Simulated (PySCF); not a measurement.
Bonding in `C=CN(C)CCC`

Species: C₆H₁₃N.
Numbering: `[CH2:1]=[CH:2][N:3]([CH3:4])[CH2:5][CH2:6][CH3:7]` (hydrogens: H8, H9 on C1; H10 on C2; H11, H12, H13 on C4; H14, H15 on C5; H16, H17 on C6; H18, H19, H20 on C7)

Cartesian coordinates in Å at the GFN2-xTB level; atoms count from 1:
```xyz
20
C6H13N angstrom
C     -2.7495    0.6989   -0.7943
C     -1.5808    0.9577   -0.2130
N     -0.8611    0.1309    0.6173
C     -1.3185   -1.2238    0.7992
C      0.5565    0.3626    0.7525
C      1.3938   -0.2069   -0.4022
C      2.8760    0.0879   -0.2159
H     -3.2524    1.4613   -1.3602
H     -3.2489   -0.2497   -0.7244
H     -1.1279    1.9337   -0.3344
H     -2.3471   -1.2067    1.1618
H     -0.6957   -1.7133    1.5464
H     -1.2878   -1.8111   -0.1274
H      0.7213    1.4421    0.8163
H      0.8887   -0.0828    1.6967
H      1.2413   -1.2865   -0.4588
H      1.0428    0.2304   -1.3398
H      3.4543   -0.3311   -1.0359
H      3.0516    1.1610   -0.1867
H      3.2383   -0.3439    0.7150
```

Bond orders from the PBE0/pcSseg-1 density (PySCF). One conformer (not necessarily the lowest) at the GFN2-xTB geometry, without solvent, vibrations or thermal averaging.

How far do the computed orders between heavy atoms stray from the drawn ones?

The largest departure is 0.135, at C1–C2 (drawn double, 1.865).

Give the Mayer order of every bond between heavy atoms, beside its length.

```csv
bond,drawn as,length (Å),Mayer order
C1–C2,double,1.331,1.865
C2–N3,single,1.375,1.077
N3–C4,single,1.441,0.966
N3–C5,single,1.443,0.981
C5–C6,single,1.536,1.012
C6–C7,single,1.523,1.061
```

Bonds between the same two heavy elements. C–C: lowest C5–C6 (1.012, 1.536 Å), highest C1–C2 (1.865, 1.331 Å). C–N: lowest N3–C4 (0.966, 1.441 Å), highest C2–N3 (1.077, 1.375 Å).

And the bonds to hydrogen?

C–H: 0.94 to 0.97 (13 bonds).

Sum the orders of all bonds at each heavy atom with more than one neighbour and set the sums beside the valence in the SMILES.

C1 3.769 (drawn 4), C2 3.893 (drawn 4), N3 3.024 (drawn 3), C4 3.834 (drawn 4), C5 3.890 (drawn 4), C6 3.965 (drawn 4), C7 3.961 (drawn 4). Orders between atoms that aren't bonded are not in these sums.

The Mayer order sums products of elements of PS (density times overlap matrix) between the two atoms' basis functions, so it depends on the basis set.

The PBE0/pcSseg-1 NMR shielding run behind this (20 atoms in its input) took 32 s of wall time on one thread of Arm Neoverse V2, with a peak memory of 0.83 GiB. The host was shared, so the time is rough.
